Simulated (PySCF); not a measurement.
# Effect of structural changes

Computed with GIAO B97-2/pcSseg-1 magnetisability, rotational g tensor and spin-rotation constants, non-relativistic, gas phase (PySCF). Geometry: GFN2-xTB.

Each molecule in one low-energy conformer.

The calculation is non-relativistic, which matters for the atoms heavier than Zn.

Question: Order by isotropic susceptibility, lowest first.
A. C#C[SiH2][GeH3]
B. FC(F)(F)C(F)(F)[SiH2][GeH3]
C. [GeH3][SiH2]c1cccs1
D. O=C([SiH2][GeH3])C(F)(F)F
E. O=C(O)[SiH2][GeH3]
F. [GeH3][SiH2]c1ccncc1

Answer: C (-104), F (-96), B (-94), D (-79), A (-68), E (-67).

All values:
```tsv
molecule	change	χ, cgs (10⁻⁶ cm³/mol)	magnetisability anisotropy (10⁻³⁰ J/T²)
FC(F)(F)C(F)(F)[SiH2][GeH3]	H on Si replaced by C2F5	-94.2	78
O=C(O)[SiH2][GeH3]	H on Si replaced by COOH	-66.7	106
O=C([SiH2][GeH3])C(F)(F)F	H on Si replaced by COCF3	-79.0	287
C#C[SiH2][GeH3]	H on Si replaced by ethynyl	-68.0	134
[GeH3][SiH2]c1cccs1	H on Si replaced by 2-thienyl	-103.6	824
[GeH3][SiH2]c1ccncc1	H on Si replaced by 4-pyridyl	-95.9	990
```

Run times: 6 timed runs behind this (inputs of 10 to 17 atoms) took 16 to 62 s of wall time each (median 43 s), on one thread of Arm Neoverse N1 or Arm Neoverse V1. The hosts were shared, so the times are rough.
